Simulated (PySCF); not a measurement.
GeFCl2Br, SMILES [F][Ge]([Cl])([Cl])[Br].

Geometry: PBE-D3(BJ)/def2-SVP.

These are PBE-D3(BJ)/def2-SVP (PySCF) values and carry that method's errors.

Frequencies are harmonic and unscaled.

### Question
Give all harmonic wavenumbers and intensities. (The exact figures need the calculation; the answer reports its results.)

### Answer

| mode | ν (cm⁻¹) | IR (km/mol) | moving atoms (share of kinetic energy) |
|---|---|---|---|
| 1 | 105 | 0.4 | Cl 57 %, Br 24 %, Ge 11 % |
| 2 | 116 | 0.3 | Cl 62 %, F 17 %, Br 16 % |
| 3 | 150 | 3.5 | Cl 52 %, Ge 34 %, F 8 % |
| 4 | 187 | 11.7 | F 60 %, Br 21 %, Cl 15 % |
| 5 | 199 | 13.6 | F 61 %, Cl 24 %, Ge 14 % |
| 6 | 306 | 29.2 | Br 39 %, Ge 37 %, Cl 19 % |
| 7 | 420 | 64.8 | Cl 63 %, Ge 34 % |
| 8 | 452 | 82.7 | Cl 58 %, Ge 42 % |
| 9 | 709 | 62.8 | F 78 %, Ge 22 % |
